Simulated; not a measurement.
Values are calculated unless marked as measured or tabulated.
Species: Lr II. Configuration: [Xe] 4f14 5d10 5f14 6s1 6p6 7s2 7p1 (not the ground configuration).

Code: a radial shooting solver on a logarithmic mesh with Libxc functionals. Model: Dirac Kohn-Sham, PBEsol, spin-unpolarised, spherical densities, finite nucleus; open shells are shared between the two j in proportion to 2j + 1; Fermi nuclear charge, rms radius 5.95 fm (estimated from 0.836 A^(1/3) + 0.57 fm).

Energy parts (hartree):
| part | energy |
|---|---|
| total | -37714.8679 |
| kinetic | 49625.4257 |
| electron-nucleus | -100525.9592 |
| Hartree | 13770.6330 |
| exchange-correlation | -584.9674 |

Orbitals (lengths in bohr, moments of r in powers of bohr):
[
 {"orbital": "1s1/2", "occ.": "2", "eigenvalue (hartree)": "-5630.775", "<1/r>": "152.5"},
 {"orbital": "2s1/2", "occ.": "2", "eigenvalue (hartree)": "-1100.494", "<1/r>": "39.71"},
 {"orbital": "2p1/2", "occ.": "2", "eigenvalue (hartree)": "-1067.614", "<1/r>": "39.86"},
 {"orbital": "2p3/2", "occ.": "4", "eigenvalue (hartree)": "-816.7389", "<1/r>": "26.01"},
 {"orbital": "3s1/2", "occ.": "2", "eigenvalue (hartree)": "-287.7962", "<1/r>": "14.21"},
 {"orbital": "3p1/2", "occ.": "2", "eigenvalue (hartree)": "-272.2310", "<1/r>": "14.16"},
 {"orbital": "3p3/2", "occ.": "4", "eigenvalue (hartree)": "-212.7513", "<1/r>": "10.47"},
 {"orbital": "3d3/2", "occ.": "4", "eigenvalue (hartree)": "-188.2715", "<1/r>": "10.38"},
 {"orbital": "3d5/2", "occ.": "6", "eigenvalue (hartree)": "-177.1190", "<1/r>": "9.734"},
 {"orbital": "4s1/2", "occ.": "2", "eigenvalue (hartree)": "-78.32003", "<1/r>": "6.090"},
 {"orbital": "4p1/2", "occ.": "2", "eigenvalue (hartree)": "-70.96087", "<1/r>": "5.992"},
 {"orbital": "4p3/2", "occ.": "4", "eigenvalue (hartree)": "-54.59891", "<1/r>": "4.731"},
 {"orbital": "4d3/2", "occ.": "4", "eigenvalue (hartree)": "-43.01357", "<1/r>": "4.561"},
 {"orbital": "4d5/2", "occ.": "6", "eigenvalue (hartree)": "-40.16221", "<1/r>": "4.333"},
 {"orbital": "4f5/2", "occ.": "6", "eigenvalue (hartree)": "-24.89044", "<1/r>": "4.103"},
 {"orbital": "4f7/2", "occ.": "8", "eigenvalue (hartree)": "-24.08450", "<1/r>": "4.017"},
 {"orbital": "5s1/2", "occ.": "2", "eigenvalue (hartree)": "-18.76282", "<1/r>": "2.782"},
 {"orbital": "5p1/2", "occ.": "2", "eigenvalue (hartree)": "-15.65189", "<1/r>": "2.673"},
 {"orbital": "5p3/2", "occ.": "4", "eigenvalue (hartree)": "-11.29706", "<1/r>": "2.183"},
 {"orbital": "5d3/2", "occ.": "4", "eigenvalue (hartree)": "-6.75051", "<1/r>": "1.965"},
 {"orbital": "5d5/2", "occ.": "6", "eigenvalue (hartree)": "-6.11300", "<1/r>": "1.871"},
 {"orbital": "6s1/2", "occ.": "1", "eigenvalue (hartree)": "-3.14662", "<1/r>": "1.165"},
 {"orbital": "6p1/2", "occ.": "2", "eigenvalue (hartree)": "-2.18151", "<1/r>": "1.046"},
 {"orbital": "6p3/2", "occ.": "4", "eigenvalue (hartree)": "-1.46689", "<1/r>": "0.8393"},
 {"orbital": "5f5/2", "occ.": "6", "eigenvalue (hartree)": "-1.05593", "<1/r>": "1.385"},
 {"orbital": "5f7/2", "occ.": "8", "eigenvalue (hartree)": "-0.95569", "<1/r>": "1.344"},
 {"orbital": "7s1/2", "occ.": "2", "eigenvalue (hartree)": "-0.51507", "<1/r>": "0.4244"},
 {"orbital": "7p1/2", "occ.": "0.333333", "eigenvalue (hartree)": "-0.33259", "<1/r>": "0.3487"},
 {"orbital": "7p3/2", "occ.": "0.666667", "eigenvalue (hartree)": "-0.25800", "<1/r>": "0.2931"}
]

The highest occupied level is 7p3/2 at -7.021 eV. The electron density at the nucleus is 1.571e+07 e/bohr^3. The density falls to 0.001 e/bohr^3 at r = 4.94 bohr. Summed over all electrons, <r^2> = 82.16 bohr^2, which gives a Langevin (diamagnetic) susceptibility term of -65.1 x 10^-6 cm^3/mol.

Time and hardware: the calculation behind this needed 0.22 s on one thread (processor not recorded).
